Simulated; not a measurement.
Results of a calculation; reference values are marked as such.
All-electron atom: Pb2+ in [Xe] 4f14 5d10 6s1.75 5f0.25 (fractional occupations, a model configuration). Level of theory: Dirac Kohn-Sham, BLYP, spin-unpolarised, spherical densities, finite nucleus; open shells fill j = l - 1/2 first; Fermi nuclear charge, rms radius 5.5012 fm (a radial shooting solver on a logarithmic mesh with Libxc functionals).

Normalised radial functions P(r) = r R(r) (large component), r in bohr:

```
   r/bohr * 5d5/2 (the largest magnitude, 0.958, reaches the edge; | marks zero)
 0.003183                             *
 0.004419                             *
 0.006135                             *
 0.008585                             *
  0.01192                             *
  0.01654                             *
  0.02297                             |*
  0.03188                             | *
  0.04461                             |   *
  0.06193                             |      *
  0.08597                             |        *
   0.1193                             |        *
    0.167                             |  *
   0.2318                      *      |
   0.3218               *             |
   0.4467                     *       |
   0.6202                             |        *
   0.8678                             |                       *
    1.205                             |                          *
    1.672                             |                  *
    2.322                             |        *
    3.223                             |  *
     4.51                             *
     6.26                             *
     8.69                             *
    12.06                             *
    16.75                             *
```

5d5/2: eigenvalue -38.087 eV, 2 radial nodes at r = 0.185, 0.529 bohr, <r> = 1.31 bohr, 90 % of the charge inside 1.98 bohr.

The run behind this needed 0.18 s (wall time) on one thread (processor not recorded).
